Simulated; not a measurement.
Calculated with an electronic-structure code (gas phase, PBE0-D4/def2-TZVP geometries, no zero-point term in ΔE). CCSD(T)/CBS is the MP2 limit (def2-TZVPP, def2-QZVPP) plus CCSD(T) − MP2 in def2-TZVPP, frozen cores. This one scheme is used for every species. Functionals use def2-TZVPP. B3LYP here is the variant with VWN-RPA as its local correlation; programs differ in this. Each species was taken in one conformer, which may not be the lowest.

Consider the formal hydrolysis of a C–Cl bond: `[SiH3]C1(Cl)CC1` + H₂O → `OC1([SiH3])CC1` + HCl.

(1) Is it downhill or uphill in electronic energy at CCSD(T)/CBS, and by how much? (An estimate is asked.)

(2) What do these levels give: PBE0-D4, PBE, PBE0, B3LYP, SCS-MP2/def2-QZVPP, CCSD/CBS(def2)? (Estimate.)

Largest T1 diagnostic among the species: 0.011.

## Answers

(1) Computed: Uphill: ΔE = +32.6 kJ/mol.

(2) The program gave: PBE0-D4 26.2, PBE 22.5, PBE0 23.8, B3LYP 20.2, SCS-MP2/def2-QZVPP 34.7, CCSD/CBS(def2) 30.7 kJ/mol.

In def2-TZVPP, CCSD(T) changes the Hartree–Fock value by +7.0 kJ/mol (the triples alone add +1.9 kJ/mol) and MP2 changes it by +16.2 kJ/mol. The D4 term adds +4.7 kJ/mol with B3LYP and +2.4 kJ/mol with PBE0; it sums over pairs of atoms, weighted by their polarisabilities, and B3LYP, whose exchange is more repulsive, gets the larger term.

Wall-clock times of runs on species here (2 to 13 atoms): CCSD(T)/def2-QZVPP single point (2 runs), 0.95 to 1.4 s each on 2 threads; CCSD(T)/def2-TZVPP single point (4 runs), 0.25 s to 2.9 min each on 2 to 4 threads. The processor was Intel Xeon Platinum 8488C (where recorded). Some hosts were shared, so the times are rough. The program was a development build.
